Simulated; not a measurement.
`[CH3][Ga]([F])[SH]` + H₂ → `[CH3][GaH][SH]` + H–F at 700 K and 1 bar (hydrogenolysis of a Ga–F bond).

Isolated molecules relaxed with PBE0-D4/def2-TZVP; ΔE leaves out vibrations. CBS: MP2 limit from def2 TZ/QZ plus the TZ coupled-cluster correction, frozen cores. This one scheme is used for every species. For Ga outer-core shells are correlated without core-valence functions, which leaves a few kJ/mol of doubt a bond. Scalar relativity is left out up to krypton. One conformer a species, not always the lowest.

```
             species  CCSD(T)/CBS energy (Eh)  H − E (kJ/mol)  S (J/(mol·K))
`[CH3][Ga]([F])[SH]`              -2462.06172           193.2          459.2
                  H₂                 -1.17544            46.8          155.3
    `[CH3][GaH][SH]`              -2362.81343           199.4          426.8
                 H–F               -100.39570            45.2          198.5
```

H − E and S are ideal-gas, rigid-rotor, harmonic terms from PBE0-D4/def2-TZVP, for one conformer and one mirror image of each species. For small species the MP2-based limit differs from directly extrapolated CCSD(T) by up to some mEh (0.8 for H₂); such offsets cancel only in part. 1 Eh = 2625.50 kJ/mol, R = 8.31446 J/(mol·K).

Q: By hand: ΔE, ΔH, ΔS and ΔG.

A: ΔE = (-2362.81343) + (-100.39570) − (-2462.06172) − (-1.17544) = 0.02803 Eh = 73.6 kJ/mol. Δ(H − E) = 199.4 + 45.2 − 193.2 − 46.8 = 4.6, so ΔH = 78.2 kJ/mol. ΔS = 426.8 + 198.5 − 459.2 − 155.3 = 10.8 J/(mol·K). ΔG = 78.2 − 700 × (10.8)/1000 = 70.6 kJ/mol.

Q: By hand: the equilibrium constant, and the temperature at which ΔG would vanish if ΔH and ΔS stayed fixed.

A: log₁₀ K = −ΔG/(RT ln 10) = -5.3. ΔG = 0 at ΔH/ΔS = 7241 K, far beyond where these terms or the molecules hold.

The number of gas molecules stays the same, so ΔS is small and ΔH decides. A doubt of 5 kJ/mol in ΔE shifts log₁₀ K by 0.4 here. Other conformers and mirror images would add mixing entropy, several J/(mol·K) or more a flexible species. Modes under 60 cm⁻¹, often nearly free rotors, make the harmonic entropy too high. These are equilibria of isolated gas molecules and say nothing of rates. Largest T1 diagnostic: 0.013 (customary marks: 0.02 for closed shells, 0.045 for open ones).

Wall-clock times of runs on species here (2 to 8 atoms): PBE0-D4/def2-TZVP relaxation (4 runs), 0.15 to 90 s each; PBE0-D4/def2-TZVP vibrational analysis (4 runs), 0.15 s to 2 min each. They ran on 2 to 4 threads of Arm Neoverse V1 (where recorded). Some hosts were shared, and the program was a development build.
